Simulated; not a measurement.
Reaction: C3H6O (SMILES C[C@H]1CO1) → C3H6O (SMILES C=CCO)
Each species at its own B3LYP-D3(BJ)/def2-TZVP minimum, one conformer.

Quantity: isomerisation energy (enthalpy at 298 K, B3LYP-D3(BJ) rigid-rotor harmonic-oscillator terms), in kcal/mol. Open shells are spin-unrestricted; no spin-orbit coupling. CBS(X,Y): correlation extrapolated as X^-3, Hartree-Fock from the larger set. A bracket is a step between two methods taken in the basis named. The functionals are non-relativistic, so their misses hold any scalar relativity. '+ core + X2C': CCSD(T) terms for core correlation (cc-pwCVTZ) and scalar relativity (cc-pVTZ-DK).

CCSD(T)/CBS(cc-pVTZ,cc-pVQZ) + [CCSDT(Q) - CCSD(T)]/cc-pVDZ + core + X2C gives -7.9 kcal/mol.

### Question
How far off this value is PBE/def2-TZVPD, in which direction, and which of these levels come nearer: r2SCAN/def2-TZVPD, B3LYP/def2-TZVPD, PBE0/def2-TZVPD, wB97M-V/def2-TZVPD, CCSD(T)/CBS(cc-pVTZ,cc-pVQZ) + core + X2C?

### Answer
PBE gives -3.9 kcal/mol, 4.0 kcal/mol above it. Differences of the others: r2SCAN/def2-TZVPD 3.7; B3LYP/def2-TZVPD -0.1; PBE0/def2-TZVPD 4.1; wB97M-V/def2-TZVPD 1.9; CCSD(T)/CBS(cc-pVTZ,cc-pVQZ) + core + X2C 0.1 kcal/mol. Nearer than PBE: r2SCAN/def2-TZVPD, B3LYP/def2-TZVPD, wB97M-V/def2-TZVPD, CCSD(T)/CBS(cc-pVTZ,cc-pVQZ) + core + X2C.
